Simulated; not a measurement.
Isolated molecules relaxed with PBE0-D4/def2-TZVP; ΔE leaves out vibrations. CCSD(T)/CBS adds triple-zeta CCSD(T) − MP2 to the extrapolated MP2 energy (def2 sets, frozen cores). This one scheme is used for every species. DFT in def2-TZVPP. B3LYP here is the variant with VWN-RPA as its local correlation; programs differ in this. For Ge outer-core shells are correlated without core-valence functions, which leaves a few kJ/mol of doubt a bond. Scalar relativity is left out up to krypton. One conformer a species, not always the lowest.

`C[B]([GeH3])[AlH][F]` + `[F][AlH][O][SiH3]` → `C[B]([AlH2])[GeH3]` + `[F][Al]([F])[O][SiH3]`  (redistribution)

```csv
level,ΔE (kcal/mol),difference from CCSD(T)/CBS
PBE-D4,5.0,0.8
r2SCAN-D4,4.1,-0.1
PBE0-D4,4.4,0.2
B3LYP-D4,4.9,0.7
ωB97X-V,5.0,0.8
ωB97M-V,5.2,1.0
B2PLYP,5.0,0.8
PBE,5.2,1.0
r2SCAN,4.1,-0.1
PBE0,4.6,0.4
B3LYP,5.3,1.1
HF/def2-TZVPP,3.7,-0.5
MP2/def2-TZVPP,4.3,0.1
SCS-MP2/def2-TZVPP,4.3,0.1
CCSD/def2-TZVPP,3.8,-0.4
CCSD(T)/def2-TZVPP,4.0,-0.2
HF/def2-QZVPP,3.6,-0.6
MP2/def2-QZVPP,4.4,0.2
SCS-MP2/def2-QZVPP,4.4,0.2
HF/CBS(def2),3.6,-0.6
MP2/CBS(def2),4.5,0.3
CCSD/CBS(def2),4.1,-0.1
CCSD(T)/CBS,4.2,0
```

Largest T1 diagnostic among the species: 0.013.

CCSD(T)/CBS has its own doubt, a few kJ/mol and more with outer-core shells, so smaller differences from it don't rank the levels.

Wall times of runs on species here (8 to 12 atoms): PBE-D4/def2-TZVPP single point (4 runs), 2.6 to 4.9 s each; PBE0-D4/def2-TZVP vibrational analysis (3 runs), 98 s to 4.2 min each. They ran on 2 to 4 threads of various AMD EPYC and Arm Neoverse processors (where recorded). Some hosts were shared, and the program was a development build.
